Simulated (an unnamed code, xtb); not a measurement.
One start, two levels: H8O2Si3 (intended: SMILES O[Si@@H]([SiH3])O[SiH3]), force-field geometry of the drawing.

```xyz
13

O     -2.4870     0.5645    -0.1600
Si    -0.8707    -0.0112    -0.1514
Si     0.3083     1.1537    -1.6528
O     -0.2035     0.2169     1.4212
Si     1.0714    -0.9279     1.5884
H     -2.9638    -0.0220     0.4799
H     -0.8856    -1.4323    -0.5418
H      0.3078     2.5746    -1.2753
H     -0.3031     0.9966    -2.9807
H      1.6909     0.6550    -1.6871
H      2.0938    -0.7164     0.5515
H      0.5402    -2.2978     1.5029
H      1.7015    -0.7539     2.9053
```
Charge 0, spin multiplicity 1.

With GFN2-xTB as run in xtb 6.7.1 the first stationary point (very flat minimum (lowest mode 10 cm⁻¹; its symmetry is not resolved)) lies 0.96 eV below the start; the intended bonds are there; point group C1.

Q: What does PBE0/def2-TZVP, restricted (unnamed code) give from the same start?

A: The same connectivity: the first stationary point (very flat minimum (lowest mode 20 cm⁻¹; its symmetry is not resolved)) lies 0.64 eV below the start; the intended bonds are there; point group C1.
Bonds (Å): O1–Si2 1.642, O1–H6 0.959, Si2–Si3 2.341, Si2–O4 1.636, Si2–H7 1.493, Si3–H8 1.487, Si3–H9 1.488, Si3–H10 1.489, O4–Si5 1.634, Si5–H11 1.485, Si5–H12 1.488, Si5–H13 1.484; angles (°): Si2–O1–H6 118.5, O1–Si2–Si3 106.0, O1–Si2–O4 111.0, O1–Si2–H7 109.8, Si3–Si2–O4 109.9, Si3–Si2–H7 113.3, O4–Si2–H7 106.9, Si2–Si3–H8 110.7, Si2–Si3–H9 110.5, Si2–Si3–H10 109.4, H8–Si3–H9 109.1, H8–Si3–H10 108.7, H9–Si3–H10 108.4, Si2–O4–Si5 149.3 (the first ones only). PBE0: Another start of this set ends 0.016 eV lower at this level (same bonds; that end against this one: another conformation, O–Si–O–Si torsions 72° against 124°; C1). Bonds are judged by distance (1.2 times the sum of covalent radii, 1.32 for bridging hydrogen, 1.5 where pieces are held stiffly; atoms across a flat four-ring of two O, N, S or halogen bridges, and doubly bridged s-block atoms, are not joined).
